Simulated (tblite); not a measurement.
Isomers of C5H12N2Si2. All values are computed: GFN2-xTB (tblite) harmonic vibrations without scaling, gas phase. Against measured fundamentals such values can be off by several per cent, at times by over 20. Modes of hydrogen on silicon can be 10 to 20 % off. One conformer each.

Electronic energies: GFN2-xTB at the same geometries; isomer energies are rough at this level and their order can be wrong.

```json
{"SMILES": "C=CC[Si@@H](CC#N)[SiH2]N", "electronic energy, lowest = 0 (kJ/mol)": "189.6"}
{"SMILES": "C[SiH](C)n1ccc([SiH3])n1", "electronic energy, lowest = 0 (kJ/mol)": "0.0"}
{"SMILES": "C#C[SiH2]N(CC)[SiH2]N=C", "electronic energy, lowest = 0 (kJ/mol)": "121.4"}
{"SMILES": "C#CCN([SiH2]C)[SiH2]N=C", "electronic energy, lowest = 0 (kJ/mol)": "126.3"}
```

How do GFN2-xTB zero-point energies change the relative energies?

| SMILES | ZPE (kJ/mol) | of it from modes above 1550 cm⁻¹ | electronic (kJ/mol) | with ZPE, lowest = 0 (kJ/mol) | lowest mode (cm⁻¹) | rings |
| --- | --- | --- | --- | --- | --- | --- |
| C[SiH](C)n1ccc([SiH3])n1 | 405.6 | 200.4 | 0.0 | 0.0 | 9i | 1 |
| C#C[SiH2]N(CC)[SiH2]N=C | 400.4 | 221.4 | 121.4 | 116.2 | 7 | 0 |
| C#CCN([SiH2]C)[SiH2]N=C | 397.8 | 221.4 | 126.3 | 118.5 | 26 | 0 |
| C=CC[Si@@H](CC#N)[SiH2]N | 407.5 | 231.4 | 189.6 | 191.5 | 26 | 0 |

The zero-point energies span 9.7 kJ/mol, from `C#CCN([SiH2]C)[SiH2]N=C` to `C=CC[Si@@H](CC#N)[SiH2]N`. Slightly imaginary modes are left out of the zero-point energy: `C[SiH](C)n1ccc([SiH3])n1` 9.3i cm⁻¹. The order is unchanged.

Time and hardware: 4 timed runs behind this (GFN2-xTB harmonic vibrations; inputs of 21 atoms) needed 0.9 to 1.9 s of wall time each, on one thread of Arm Neoverse N1 or Arm Neoverse V2. The hosts were shared with other jobs, which can slow a run.
